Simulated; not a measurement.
Reactions of `C[SiH2]N[SiH2]F`.

Calculated with an electronic-structure code (gas phase, PBE0-D4/def2-TZVP geometries, no zero-point term in ΔE). CCSD(T)/CBS adds triple-zeta CCSD(T) − MP2 to the extrapolated MP2 energy (def2 sets, frozen cores). This one scheme is used for every species. DFT in def2-TZVPP. Open shells (•) are unrestricted, without spin–orbit coupling. For Ga, Se outer-core shells are correlated without core-valence functions, which leaves a few kJ/mol of doubt a bond. Scalar relativity is left out up to krypton. Each species was taken in one conformer, which may not be the lowest.

```tsv
reaction	CCSD(T)/CBS(def2) (kJ/mol)
`C[SiH2]N[SiH2]F` → `CN([SiH3])[SiH2]F`	89
`C[SiH2]N[SiH2]F` → `N[SiH2]C(F)[SiH3]`	?
`C[SiH2]N[SiH2]F` + `[BH2][GaH][SiH3]` → `[BH2][GaH][SiH2]C` + `F[SiH2]N[SiH3]`	12
`C[SiH2]N[SiH2]F` + H₂ → `C[SiH2]N[SiH3]` + H–F	136
`C[SiH2]N[SiH2]F` → `C[SiH2]N` + `F[SiH]`	289
`C[SiH2]N[SiH2]F` + `OCF` → `FCO[SiH2]F` + `C[SiH2]N`	?
`C[SiH2]N[SiH2]F` + `C[SeH]` → `C[SiH2][Se]C` + `N[SiH2]F`	?
`C[SiH2]N[SiH2]F` → `[CH2]` (triplet) + `F[SiH2]N[SiH3]`	483
`C[SiH2]N[SiH2]F` + `N[SiH](O)O` → `O[SiH](O)N[SiH2]F` + `C[SiH2]N`	5
`C[SiH2]N[SiH2]F` → `[CH3]`• + `F[SiH2]N[SiH2]`•	399
```

Q: Fill in the missing values. (An estimate is asked.)

A: The calculation gave: `C[SiH2]N[SiH2]F` → `N[SiH2]C(F)[SiH3]`: +341.0 kJ/mol; `C[SiH2]N[SiH2]F` + `OCF` → `FCO[SiH2]F` + `C[SiH2]N`: -18.6 kJ/mol; `C[SiH2]N[SiH2]F` + `C[SeH]` → `C[SiH2][Se]C` + `N[SiH2]F`: -7.3 kJ/mol.

Largest T1 diagnostic: 0.015, for `F[SiH]`.

Wall times of runs on species here (2 to 13 atoms): PBE0-D4/def2-TZVPP single point (21 runs), 0.05 to 14 s each on 2 to 4 threads, plus one NVIDIA H100 GPU for one of the runs; PBE0-D4/def2-TZVP vibrational analysis (17 runs), 0.15 s to 2.3 min each on 2 to 4 threads, plus one NVIDIA H100 GPU for one of the runs. They ran on various AMD EPYC, Arm Neoverse and Intel Xeon processors (where recorded). Some hosts and some GPUs were shared with other jobs. The program was a development build.
